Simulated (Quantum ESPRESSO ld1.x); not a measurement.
U67+, 25 electrons, occupied as [Ar] 3d7.

All-electron calculation, scalar-relativistic Kohn-Sham, PBE, spin-unpolarised, spherical densities, point nucleus. Program: ld1.x of Quantum ESPRESSO 7.5.

Energy parts (hartree):
total: -23492.851
kinetic: 28346.943
electron-nucleus: -54619.604
Hartree: 3070.570
exchange-correlation: -290.760

Orbitals (lengths in bohr, moments of r in powers of bohr; <r^-3> diverges for s and p1/2):
orbital  occ.  eigenvalue (hartree)  <r^-3>  <1/r>
1s          2              -4442.60       -  123.1
2s          2              -969.331       -  29.10
2p          6              -834.215   47970  24.25
3s          2              -359.188       -  11.09
3p          6              -320.935   12640  9.734
3d          7              -290.931    1426  9.035

The highest occupied level is 3d at -7916.6 eV. The density falls to 0.001 e/bohr^3 at r = 0.50 bohr. For comparison, the ionisation energy in NIST's Atomic Spectra Database is 7910 eV (theoretical). In exact Kohn-Sham theory the highest level is minus the ionisation energy; the functional's error, spin-orbit coupling or QED terms that a run lacks, the filling of open shells and the uncertainty of a tabulated value can all part the two. Summed over all electrons, <r^2> = 0.3635 bohr^2, which gives a Langevin (diamagnetic) susceptibility term of -0.288 x 10^-6 cm^3/mol.

Beside tabulated values, note that spin-unpolarised runs miss the spin-polarisation part of the exchange energy of open shells, and scalar-relativistic runs lack spin-orbit coupling.

Time and hardware: the run behind this took 0.93 s on one thread (processor not recorded).
